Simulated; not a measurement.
Reactions of C$_{3}$H$_{7}$GeN (`C[CH]([GeH3])C#N`).

Program: an electronic-structure code. Geometries: PBE0-D4/def2-TZVP. ΔE: electronic, gas phase. CCSD(T)/CBS adds triple-zeta CCSD(T) − MP2 to the extrapolated MP2 energy (def2 sets, frozen cores). This one scheme is used for every species. Elements past krypton have def2 core potentials. For Br, Ge, In outer-core shells are correlated without core-valence functions, which leaves a few kJ/mol of doubt a bond. Scalar relativity is left out up to krypton. Each species was taken in one conformer, which may not be the lowest.

Problem. Order these by ΔE at CCSD(T)/CBS, lowest first. (An estimate is asked.)
A. `C[CH]([GeH3])C#N` + `CC(C)C` → `CC(C)(C)C#N` + `C[CH2][GeH3]`
B. `C[CH]([GeH3])C#N` + CH₃OH → `C[O][GeH3]` + `CCC#N`
C. `C[CH]([GeH3])C#N` + `C[SiH2]N` → `C[SiH2][NH][GeH3]` + `CCC#N`
D. `C[CH]([GeH3])C#N` + HBr → `C[CH]([GeH3])Br` + `C#N`
E. `C[CH]([GeH3])C#N` + `CO[SiH](O)F` → `CO[SiH](F)[O][GeH3]` + `CCC#N`
F. `C[CH]([GeH3])C#N` + HCl → `[Cl][GeH3]` + `CCC#N`
G. `C[CH]([GeH3])C#N` + `CC(Cl)CF` → `FC[CH](Cl)[GeH3]` + `CC(C)C#N`
H. `C[CH]([GeH3])C#N` + `[OH][InH][F]` → `N#C[O][InH][F]` + `C[CH2][GeH3]`

Solution. F (-82.6 kJ/mol), E (-54.1 kJ/mol), B (-35.3 kJ/mol), C (-25.7 kJ/mol), A (-3.7 kJ/mol), G (+14.8 kJ/mol), D (+42.9 kJ/mol), H (+53.1 kJ/mol).

Largest T1 diagnostic: 0.017, for `N#C[O][InH][F]`.

Wall-clock times of runs on species here: PBE0-D4/def2-TZVP vibrational analysis (17 runs), 1.5 s to 5.7 min each. They ran on 2 to 4 threads of various AMD EPYC, Arm Neoverse and Intel Xeon processors (where recorded), plus one NVIDIA H100 GPU for 2 of the runs. Some shared hosts and GPUs; development build.
